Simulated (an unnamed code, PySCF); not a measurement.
Gas-phase reaction R1 → P1, each structure at its B3LYP-D3(BJ)/def2-TZVP stationary point, reached from a drawn start; harmonic modes at that level show minima.
R1, H6INSi (SMILES N.[SiH3]I) (charge 0, multiplicity 1):
```xyz
9

Si     0.62869     0.67412     0.59203
I      2.07834     2.22858     1.95731
H      1.58604     0.12247    -0.37844
H     -0.37968     1.59005     0.03801
H      0.13816    -0.27076     1.60654
N     -0.85552    -0.91735    -0.80557
H     -0.86119    -0.64754    -1.78327
H     -0.52017    -1.87298    -0.75039
H     -1.81477    -0.90670    -0.47623
```
P1, H6INSi (SMILES I.N[SiH3]) (charge 0, multiplicity 1):
```tsv
atom	x (Å)	y (Å)	z (Å)
Si	1.0348	0.4987	0.3130
I	-3.2469	-0.0804	0.6248
H	2.4651	0.4290	-0.0762
H	0.5425	1.8729	0.0905
H	0.9017	0.0998	1.7284
N	-0.0013	-0.5673	-0.6137
H	-0.1164	-0.3655	-1.5986
H	0.1262	-1.5637	-0.4915
H	-1.7056	-0.3235	0.0233
```

P less R. No zero-point or thermal terms; no spin–orbit coupling. One arrangement of each flexible species, with no search for the lowest. No counterpoise correction.

Correlated levels freeze the cores. In cc and def2 sets filled d and f shells under p-block atoms count as core. CBS: X⁻³ extrapolation of the correlation energy, Hartree–Fock from the larger set.

Programs: unnamed code (Gaussian basis) for Hartree–Fock, density functionals and correlated methods; PySCF for the D3/D4 terms. All values are computed, each at the level named. Elements past Kr take the def2 small-core potentials, without spin–orbit coupling.

PBE/def2-TZVPPD gives 11.22 kcal/mol for the reaction energy.

How do the other levels lie against it? Give each less PBE: PBE-D3(BJ)/def2-TZVPPD, r2SCAN/def2-TZVPPD, B3LYP/def2-TZVPPD, wB97M-V/def2-TZVPPD, B2PLYP/def2-TZVPPD, MP2/CBS(def2-TZVPPD, def2-QZVPPD), CCSD(T)/CBS(def2-TZVPPD, def2-QZVPPD).

PBE-D3(BJ)/def2-TZVPPD 0.01; r2SCAN/def2-TZVPPD -0.40; B3LYP/def2-TZVPPD -1.44; wB97M-V/def2-TZVPPD 1.12; B2PLYP/def2-TZVPPD -1.04; MP2/CBS(def2-TZVPPD, def2-QZVPPD) 0.06; CCSD(T)/CBS(def2-TZVPPD, def2-QZVPPD) 0.51 kcal/mol. 4 of 7 lie above PBE; the widest gap is to B3LYP/def2-TZVPPD.

The unnamed code is a quantum-chemistry and plane-wave program.
